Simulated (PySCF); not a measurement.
Compound: RuCp(dmpd), C₁₂H₁₆Ru (singlet state).
Bonds: Ru1–C2, Ru1–C3, Ru1–C4, Ru1–C5, Ru1–C6, Ru1–C12, Ru1–C13, Ru1–C15, Ru1–C16, Ru1–C18, C2–C3, C2–C6, C3–C4, C4–C5, C5–C6, C12–C13, C13–C14, C13–C15, C15–C16, C16–C17, C16–C18. Hydrogens: H7 on C2; H8 on C3; H9 on C4; H10 on C5; H11 on C6; H19, H28 on C12; H20, H21, H22 on C14; H23 on C15; H24, H25, H26 on C17; H27, H29 on C18.

The calculation used PySCF 2.14.0, PBE0-D3(BJ)/def2-SVP geometry optimisation, gas phase, def2 core potentials past Kr.

Question: List the bond lengths, angles and torsions at this level.

Answer: 
```csv
bond,length (Å)
"Ru1–C2, Ru1–C4",2.184
Ru1–C3,2.162
"Ru1–C5, Ru1–C6",2.243
"Ru1–C12, Ru1–C18",2.137
"Ru1–C13, Ru1–C16",2.141
Ru1–C15,2.172
C2–C3 and 3 like bonds,1.427
C2–H7 and 4 like bonds,1.089
C3–C4,1.435
"C12–C13, C16–C18",1.433
C12–H19 and 3 like bonds,1.094
"C13–C14, C16–C17",1.505
"C13–C15, C15–C16",1.430
C14–H20 and 5 like bonds,1.101
C15–H23,1.095
```

Bonds in one row agree within 0.01 Å and their mean is given. A selection of angles:
```csv
angle,degrees
C2–Ru1–C3,38.5
C2–Ru1–C4,63.7
C2–Ru1–C12,98.3
C2–Ru1–C13,111.8
C2–Ru1–C15,142.8
C2–Ru1–C16,172.1
C2–Ru1–C18,144.3
C3–Ru1–C4,38.6
C3–Ru1–C12,110.2
C3–Ru1–C13,142.4
C3–Ru1–C15,178.6
C3–Ru1–C16,139.9
C3–Ru1–C18,108.4
C4–Ru1–C12,147.0
C4–Ru1–C15,140.5
C4–Ru1–C18,98.9
C5–Ru1–C12,157.3
C5–Ru1–C13,133.3
C5–Ru1–C15,116.3
C5–Ru1–C16,109.4
C5–Ru1–C18,122.9
C6–Ru1–C12,120.3
C6–Ru1–C13,108.4
C6–Ru1–C15,117.3
C6–Ru1–C16,135.9
C6–Ru1–C18,159.7
C12–Ru1–C13,39.1
C12–Ru1–C15,70.5
C12–Ru1–C16,89.3
C12–Ru1–C18,79.7
C13–Ru1–C15,38.7
C13–Ru1–C16,73.0
Ru1–C2–C3,69.9
Ru1–C2–C6,73.5
Ru1–C2–H7,123.1
C3–C2–C6,108.6
C3–C2–H7,125.6
Ru1–C3–C2,71.7
C2–C3–C4,106.9
C4–C3–H8,126.5
Ru1–C5–H10,124.9
Ru1–C12–C13,70.6
Ru1–C12–H19,118.1
Ru1–C12–H28,113.2
```

Dihedral angles: C2–Ru1–C4–C3 -39° (synclinal); C2–Ru1–C5–C4 -82° (synclinal); C2–Ru1–C12–C13 -115° (anticlinal); C2–Ru1–C13–C12 76° (synclinal); C2–Ru1–C15–C13 49° (synclinal); C2–Ru1–C18–C16 168° (antiperiplanar). The mirror-image conformer, all signs reversed, is as good.

Ru1 (ruthenium bonded to 10 C) has angles from 37.0° to 178.6°. The 10 C–Ru bonds span 2.137 Å (Ru1–C18) to 2.245 Å (Ru1–C6), a spread of 0.108 Å. Of the pairs four or more bonds apart, H28···H29 is among the closest relative to their van der Waals radii: 1.81 Å, 75 % of the sum of Bondi's values. The C–C distances run from 1.424 Å (C5–C6) to 1.505 Å (C13–C14), a spread of 0.081 Å.

Point group: near Cs, missed by 0.16 Å at most; the miss may be what the optimiser left on a soft mode. Stationary, but not proved a minimum.

The run took 6.9 min wall, 16 min CPU on 2 threads, INTEL XEON PLATINUM 8581C at 2.30 GHz (x86_64) (shared host), and the process peaked at 2.4 GiB of memory. That covers the optimisation of the geometry.

Hardware used: 2 threads of Intel Xeon Platinum 8581C. The machine was shared with other jobs.
